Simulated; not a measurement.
Q: Coulomb parameter of the 4d shell of the rhodium ion Rh+ in the model configuration [Kr] 4d6.5 5s1.5, as a second difference U = [E(n + 0.5) + E(n - 0.5) - 2 E(n)] / (0.5)^2 with all orbitals relaxed. "Bare": the charge of the atom changes with n. "Screened": the 5s shell takes up the change at fixed total charge, which measures U(4d,4d) + U(5s,5s) - 2 U(4d,5s). Method: Dirac Kohn-Sham, PBE, spin-unpolarised, spherical densities, finite nucleus; open shells are shared between the two j in proportion to 2j + 1; Fermi nuclear charge, rms radius 4.4945 fm; computed with a radial shooting solver on a logarithmic mesh with Libxc functionals. Estimate both.

A: U(bare) = 12.069 eV, U(screened by 5s) = 1.980 eV.

Cost: 5 timed runs behind this took 0.15 to 0.16 s of wall time each (median 0.15 s), on one thread (processor not recorded).
